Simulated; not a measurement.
Relaxation of [CH2F]+ (start shape: T-shaped, trans H/H). Method: frozen-core CCSD(T)/def2-TZVP, restricted.

Input:
```yaml
crystal:
  periodic: [false, false, false]
  atoms:
    - { symbol: C, position_ang: [-0.3228, 0.0, 0.0] }
    - { symbol: H, position_ang: [-0.3228, 0.0, 1.0387] }
    - { symbol: H, position_ang: [-0.3228, 0.0, -1.0387] }
    - { symbol: F, position_ang: [0.9683, 0.0, 0.0] }
basis:
  gaussian: { orbitals: def2-TZVP }
correlation:
  method: ccsd_t
scf:
  omitted_lower_state_checks: [cluster_reference, increment]
total_charge: 1
magnetization:
  spin_polarized: false
relax:
  f_tol: 0.004
  max_steps: 150
  escape_saddle: false
```

Output:

```
[...]
cycle   5  -10.70354331 eV  change   -1.1e-3 eV  update   2.1e-3  0.07 s
cycle   6  -10.70400515 eV  change   -4.6e-4 eV  update   3.6e-4  0.07 s
cycle   7  -10.70379023 eV  change    2.1e-4 eV  update   9.4e-5  0.07 s
cycle   8  -10.70379106 eV  change   -8.3e-7 eV  update   2.5e-5  0.07 s
cycle   9  -10.70379328 eV  change   -2.2e-6 eV  update   7.1e-6  0.07 s
cycle  10  -10.70378954 eV  change    3.7e-6 eV  update   2.9e-6  0.07 s
perturbative tasks: 0 of 660
perturbative tasks: 33 of 660
perturbative tasks: 66 of 660
perturbative tasks: 99 of 660
perturbative tasks: 132 of 660
perturbative tasks: 165 of 660
perturbative tasks: 198 of 660
perturbative tasks: 231 of 660
perturbative tasks: 264 of 660
perturbative tasks: 297 of 660
perturbative tasks: 330 of 660
perturbative tasks: 363 of 660
perturbative tasks: 396 of 660
perturbative tasks: 429 of 660
perturbative tasks: 462 of 660
perturbative tasks: 495 of 660
perturbative tasks: 528 of 660
perturbative tasks: 561 of 660
perturbative tasks: 594 of 660
perturbative tasks: 627 of 660
perturbative correction -0.34403297 eV, -0.0126429784 hartree
the calculation of the forces begins
relax step   5: F+E_penalty+E_count = -3770.45112378 eV  Δ(F+E_penalty+E_count) = -1.773e-3 eV  max|allowed force component| = 1.099e0 eV/Å  Δτ_max = 0.0469 Å  (37 SCF iters, accepted)
these checks for a lower state are left out or cut short: starts, cluster_reference, orbital_swaps, neighbouring_geometries, increment
integrals: 0.04 GiB planned
548 factors; integrals over basis functions are off by at most 7.6e-4 eV
mean field: 0.09 GiB planned
mean field -3759.44543269 eV, -138.1570714076 hartree, gradient 3.0e-6 eV, S^2 0.000000; 0 other end points of the search recorded, 0 dependent functions left out
2 core orbitals not correlated
reference -3759.44543269 eV, -138.1570714076 hartree; 6, 6 occupied and 66, 66 virtual orbitals, 548 factors
densities: 0.21 GiB planned
second order -10.29119121 eV of doubles, -0.00000000 eV of singles
coupled cluster: 0.16 GiB planned
cycle   1  -10.34700309 eV  change   -5.6e-2 eV  update   8.3e-2  0.08 s
cycle   2  -10.62603740 eV  change   -2.8e-1 eV  update   2.6e-2  0.07 s
cycle   3  -10.71150325 eV  change   -8.5e-2 eV  update   1.7e-2  0.07 s
cycle   4  -10.69646288 eV  change    1.5e-2 eV  update   5.5e-3  0.07 s
cycle   5  -10.69762594 eV  change   -1.2e-3 eV  update   2.0e-3  0.07 s
cycle   6  -10.69804882 eV  change   -4.2e-4 eV  update   3.5e-4  0.07 s
cycle   7  -10.69784362 eV  change    2.1e-4 eV  update   8.8e-5  0.07 s
cycle   8  -10.69784406 eV  change   -4.3e-7 eV  update   2.2e-5  0.07 s
cycle   9  -10.69784610 eV  change   -2.0e-6 eV  update   6.0e-6  0.07 s
perturbative tasks: 0 of 660
perturbative tasks: 33 of 660
perturbative tasks: 66 of 660
perturbative tasks: 99 of 660
perturbative tasks: 132 of 660
perturbative tasks: 165 of 660
perturbative tasks: 198 of 660
perturbative tasks: 231 of 660
perturbative tasks: 264 of 660
perturbative tasks: 297 of 660
perturbative tasks: 330 of 660
perturbative tasks: 363 of 660
perturbative tasks: 396 of 660
perturbative tasks: 429 of 660
perturbative tasks: 462 of 660
perturbative tasks: 495 of 660
perturbative tasks: 528 of 660
perturbative tasks: 561 of 660
perturbative tasks: 594 of 660
perturbative tasks: 627 of 660
perturbative correction -0.34247314 eV, -0.0125856557 hartree
the calculation of the forces begins
relax step   6: F+E_penalty+E_count = -3770.48575192 eV  Δ(F+E_penalty+E_count) = -3.463e-2 eV  max|allowed force component| = 4.141e-2 eV/Å  Δτ_max = 0.0453 Å  (36 SCF iters, accepted)
these checks for a lower state are left out or cut short: starts, cluster_reference, orbital_swaps, neighbouring_geometries, increment
integrals: 0.04 GiB planned
548 factors; integrals over basis functions are off by at most 7.6e-4 eV
mean field: 0.09 GiB planned
mean field evaluation 64: about -3759.4455 eV, gradient 6.1e-2 eV
mean field -3759.44533996 eV, -138.1570680000 hartree, gradient 8.5e-6 eV, S^2 0.000000; 0 other end points of the search recorded, 0 dependent functions left out
2 core orbitals not correlated
reference -3759.44533996 eV, -138.1570680000 hartree; 6, 6 occupied and 66, 66 virtual orbitals, 548 factors
densities: 0.21 GiB planned
second order -10.29120943 eV of doubles, -0.00000000 eV of singles
coupled cluster: 0.16 GiB planned
cycle   1  -10.34721730 eV  change   -5.6e-2 eV  update   8.3e-2  0.08 s
cycle   2  -10.62621042 eV  change   -2.8e-1 eV  update   2.6e-2  0.07 s
cycle   3  -10.71164129 eV  change   -8.5e-2 eV  update   1.7e-2  0.07 s
cycle   4  -10.69661417 eV  change    1.5e-2 eV  update   5.5e-3  0.07 s
cycle   5  -10.69777882 eV  change   -1.2e-3 eV  update   2.0e-3  0.07 s
cycle   6  -10.69819964 eV  change   -4.2e-4 eV  update   3.5e-4  0.07 s
cycle   7  -10.69799451 eV  change    2.1e-4 eV  update   8.8e-5  0.07 s
cycle   8  -10.69799509 eV  change   -5.8e-7 eV  update   2.2e-5  0.07 s
cycle   9  -10.69799717 eV  change   -2.1e-6 eV  update   6.0e-6  0.07 s
perturbative tasks: 0 of 660
perturbative tasks: 33 of 660
perturbative tasks: 66 of 660
perturbative tasks: 99 of 660
perturbative tasks: 132 of 660
perturbative tasks: 165 of 660
perturbative tasks: 198 of 660
perturbative tasks: 231 of 660
perturbative tasks: 264 of 660
perturbative tasks: 297 of 660
perturbative tasks: 330 of 660
perturbative tasks: 363 of 660
perturbative tasks: 396 of 660
perturbative tasks: 429 of 660
perturbative tasks: 462 of 660
perturbative tasks: 495 of 660
perturbative tasks: 528 of 660
perturbative tasks: 561 of 660
perturbative tasks: 594 of 660
perturbative tasks: 627 of 660
perturbative correction -0.34243677 eV, -0.0125843192 hartree
the calculation of the forces begins
relax step   7: F+E_penalty+E_count = -3770.48577391 eV  Δ(F+E_penalty+E_count) = -2.199e-5 eV  max|allowed force component| = 3.304e-3 eV/Å  Δτ_max = 0.0006 Å  (26 SCF iters, accepted)
these checks for a lower state are left out or cut short: cluster_reference, increment
integrals: 0.04 GiB planned
548 factors; integrals over basis functions are off by at most 7.6e-4 eV
mean field: 0.09 GiB planned
mean field -3759.44533996 eV, -138.1570680000 hartree, gradient 8.5e-6 eV, S^2 0.000000; 1 other end points of the search recorded, 0 dependent functions left out
2 core orbitals not correlated
reference -3759.44533996 eV, -138.1570680000 hartree; 6, 6 occupied and 66, 66 virtual orbitals, 548 factors
densities: 0.21 GiB planned
second order -10.29120943 eV of doubles, -0.00000000 eV of singles
coupled cluster: 0.16 GiB planned
cycle   1  -10.34721730 eV  change   -5.6e-2 eV  update   8.3e-2  0.08 s
cycle   2  -10.62621042 eV  change   -2.8e-1 eV  update   2.6e-2  0.07 s
cycle   3  -10.71164129 eV  change   -8.5e-2 eV  update   1.7e-2  0.07 s
cycle   4  -10.69661417 eV  change    1.5e-2 eV  update   5.5e-3  0.07 s
cycle   5  -10.69777882 eV  change   -1.2e-3 eV  update   2.0e-3  0.07 s
cycle   6  -10.69819964 eV  change   -4.2e-4 eV  update   3.5e-4  0.07 s
cycle   7  -10.69799451 eV  change    2.1e-4 eV  update   8.8e-5  0.07 s
cycle   8  -10.69799510 eV  change   -5.9e-7 eV  update   2.2e-5  0.07 s
cycle   9  -10.69799717 eV  change   -2.1e-6 eV  update   6.0e-6  0.07 s
perturbative tasks: 0 of 660
perturbative tasks: 33 of 660
perturbative tasks: 66 of 660
perturbative tasks: 99 of 660
perturbative tasks: 132 of 660
perturbative tasks: 165 of 660
perturbative tasks: 198 of 660
perturbative tasks: 231 of 660
perturbative tasks: 264 of 660
perturbative tasks: 297 of 660
perturbative tasks: 330 of 660
perturbative tasks: 363 of 660
perturbative tasks: 396 of 660
perturbative tasks: 429 of 660
perturbative tasks: 462 of 660
perturbative tasks: 495 of 660
perturbative tasks: 528 of 660
perturbative tasks: 561 of 660
perturbative tasks: 594 of 660
perturbative tasks: 627 of 660
perturbative correction -0.34243677 eV, -0.0125843191 hartree
the calculation of the forces begins
Total energy: -3770.48577390 eV, -138.5627964637 hartree
Atom 0 at    -0.059313     0.000014    -0.000000 Å, force     0.000129    -0.000108    -0.000000 eV/Å
Atom 1 at    -0.557056     0.000090     0.976133 Å, force    -0.001716     0.000038     0.001165 eV/Å
Atom 2 at    -0.557056     0.000090    -0.976133 Å, force    -0.001716     0.000038    -0.001165 eV/Å
Atom 3 at     1.173326    -0.000195     0.000000 Å, force     0.003304     0.000031    -0.000000 eV/Å
Dipole moment:    -0.655319     0.000110     0.000000 e Å
Checks for a lower state left out: cluster_reference, increment
```

Vibrations at the relaxed geometry, end of the output:

```
perturbative tasks: 231 of 660
perturbative tasks: 264 of 660
perturbative tasks: 297 of 660
perturbative tasks: 330 of 660
perturbative tasks: 363 of 660
perturbative tasks: 396 of 660
perturbative tasks: 429 of 660
perturbative tasks: 462 of 660
perturbative tasks: 495 of 660
perturbative tasks: 528 of 660
perturbative tasks: 561 of 660
perturbative tasks: 594 of 660
perturbative tasks: 627 of 660
perturbative correction -0.34243797 eV, -0.0125843632 hartree
the calculation of the forces begins
Total energy: -3770.48577275 eV, -138.5627964217 hartree
Atom 0 at    -0.059313     0.000014     0.000000 Å, force     0.000123    -0.000107    -0.000000 eV/Å
Atom 1 at    -0.557056     0.000090     0.976133 Å, force    -0.001714     0.000038     0.001164 eV/Å
Atom 2 at    -0.557056     0.000090    -0.976133 Å, force    -0.001714     0.000038    -0.001164 eV/Å
Atom 3 at     1.173326    -0.000195     0.000000 Å, force     0.003305     0.000030    -0.000000 eV/Å
Dipole moment:    -0.655319     0.000110     0.000000 e Å
Vibrations: 1254.04 1294.05 1450.63 1607.61 3058.22 3224.49 cm⁻¹, zero-point energy 0.737027 eV
Checks for a lower state left out: cluster_reference, increment
```

Outcome: the intended bonds are there, in a shape that is trigonal planar; minimum. Bonds are judged by distance (1.2 times the sum of covalent radii, 1.32 for bridging hydrogen, 1.5 where pieces are held stiffly; atoms across a flat four-ring of two O, N, S or halogen bridges, and doubly bridged s-block atoms, are not joined).
